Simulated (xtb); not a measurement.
xtb input (GFN1-xTB):

```bash
xtb mol.xyz --gfn 1 --opt tight --chrg 0 --uhf 1
```
mol.xyz:
```
3

O     -1.21346238    -0.49365401     0.06991401
S     -0.11286175     0.45810328    -0.01665189
F      1.27927632    -0.37560225    -0.03254241
```

End of the output:

```
         :::::::::::::::::::::::::::::::::::::::::::::::::::::
         ::                     SUMMARY                     ::
         :::::::::::::::::::::::::::::::::::::::::::::::::::::
         :: total energy             -13.431504245687 Eh    ::
         :: gradient norm              0.000277954263 Eh/a0 ::
         :: HOMO-LUMO gap              3.476396764981 eV    ::
         ::.................................................::
         :: SCC energy               -13.458365713923 Eh    ::
         :: -> electrostatic           0.031769656598 Eh    ::
         :: repulsion energy           0.027293723499 Eh    ::
         :: dispersion energy         -0.000432255263 Eh    ::
         :: halogen bond corr.         0.000000000000 Eh    ::
         :: add. restraining           0.000000000000 Eh    ::
         :: total charge               0.000000000000 e     ::
         :::::::::::::::::::::::::::::::::::::::::::::::::::::

           -------------------------------------------------
          |                Property Printout                |
           -------------------------------------------------

    * Orbital Energies and Occupations

         #    Occupation            Energy/Eh            Energy/eV
      -------------------------------------------------------------
         1        2.0000           -1.0351802             -28.1687
         2        2.0000           -0.9028511             -24.5678
         3        2.0000           -0.8110783             -22.0706
         4        2.0000           -0.6687009             -18.1963
         5        2.0000           -0.6605147             -17.9735
         6        2.0000           -0.6475915             -17.6219
         7        2.0000           -0.6018186             -16.3763
         8        2.0000           -0.5915755             -16.0976
         9        2.0000           -0.5731597             -15.5965
        10        1.0000           -0.4518801             -12.2963 (HOMO)
        11                         -0.3241249              -8.8199 (LUMO)
        12                         -0.2775851              -7.5535
        13                         -0.1574232              -4.2837
        14                         -0.0900277              -2.4498
        15                         -0.0849302              -2.3111
        16                          0.0440578               1.1989
        17                          0.7552370              20.5510
      -------------------------------------------------------------
                  HL-Gap            0.1277552 Eh            3.4764 eV
             Fermi-level           -0.4502612 Eh          -12.2522 eV

  Mulliken/CM5 charges         n(s)   n(p)   n(d)
     1O    -0.28359 -0.32573   1.729  4.555  0.000
     2S     0.42360  0.47172   1.896  3.222  0.458
     3F    -0.14002 -0.14599   1.849  5.291  0.000

Wiberg/Mayer (AO) data.
largest (>0.10) Wiberg bond orders for each atom

 ---------------------------------------------------------------------------
     #   Z sym  total        # sym  WBO       # sym  WBO       # sym  WBO
 ---------------------------------------------------------------------------
     1   8 O    2.203 --     2 S    2.057     3 F    0.145
     2  16 S    3.187 --     1 O    2.057     3 F    1.130
     3   9 F    1.275 --     2 S    1.130     1 O    0.145
 ---------------------------------------------------------------------------

Topologies differ in total number of bonds
Writing topology from bond orders to xtbtopo.mol

 dipole moment from electron density (au)
     X       Y       Z
   0.3719   0.8821  -0.0550  total (Debye):    2.437

           -------------------------------------------------
          |                Geometry Summary                 |
           -------------------------------------------------

      molecular mass/u    :       67.0625955
   center of mass at/Å    :        0.0191299      -0.0060821      -0.0004652
Note: The following floating-point exceptions are signalling: IEEE_DENORMAL
normal termination of xtb
  moments of inertia/u·Å² :        0.1311197E+02   0.5520147E+02   0.6831344E+02
rotational constants/cm⁻¹ :        0.1285667E+01   0.3053837E+00   0.2467689E+00

optimized geometry written to: xtbopt.xyz

           -------------------------------------------------
          | TOTAL ENERGY              -13.431504245687 Eh   |
          | GRADIENT NORM               0.000277954263 Eh/α |
          | HOMO-LUMO GAP               3.476396764981 eV   |
           -------------------------------------------------

------------------------------------------------------------------------
------------------------------------------------------------------------
 total:
 SCF:
 ANC optimizer:
```
